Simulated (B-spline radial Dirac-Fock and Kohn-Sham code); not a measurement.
# Form factor and incoherent scattering function of Sr⁺

System: strontium as Sr⁺, 1s2 2s2 2p6 3s2 3p6 3d10 4s2 4p6 4d1 (not the ground configuration).

These are calculated numbers from a radial finite-basis atomic code; the model is relativistic Hartree-Fock (Dirac-Fock) wave functions, averaged over the configuration. f₀ is the Fourier transform of the spherical electron density, S the Waller-Hartree incoherent function, and s = sin θ/λ. The electron scattering factor follows from the Mott-Bethe formula f_e = 0.023934 Å⁻¹·(Z − f₀)/s².

| s (Å⁻¹) | f₀ | S | f_e (Å) |
| --- | --- | --- | --- |
| 0 | 37.000 | 0.000 | – |
| 0.09 | 35.008 | 2.203 | 8.842 |
| 0.11 | 34.193 | 2.955 | 7.530 |
| 0.13 | 33.317 | 3.714 | 6.633 |
| 0.16 | 31.937 | 4.845 | 5.668 |
| 0.2 | 30.070 | 6.310 | 4.745 |
| 0.24 | 28.262 | 7.709 | 4.046 |
| 0.29 | 26.185 | 9.355 | 3.362 |
| 0.35 | 24.023 | 11.167 | 2.731 |
| 0.42 | 21.918 | 13.021 | 2.182 |
| 0.51 | 19.672 | 15.010 | 1.687 |
| 0.61 | 17.505 | 16.866 | 1.318 |
| 0.74 | 14.961 | 18.983 | 1.007 |
| 0.89 | 12.387 | 21.149 | 0.774 |
| 1.08 | 9.830 | 23.503 | 0.578 |
| 1.3 | 7.861 | 25.727 | 0.427 |
| 1.57 | 6.484 | 27.819 | 0.306 |
| 1.9 | 5.545 | 29.674 | 0.215 |
| 2.29 | 4.731 | 31.254 | 0.152 |
| 2.77 | 3.807 | 32.654 | 0.107 |
| 3.34 | 2.865 | 33.790 | 0.075 |
| 4.04 | 2.066 | 34.662 | 0.053 |
| 4.87 | 1.546 | 35.282 | 0.037 |

f₀ starts at the number of electrons, 37, and has fallen to half at s ≈ 0.56 Å⁻¹. The sum of ⟨r²⟩ over the electrons is 38.60 bohr². For an ion f_e diverges as s goes to zero, because of the net charge.
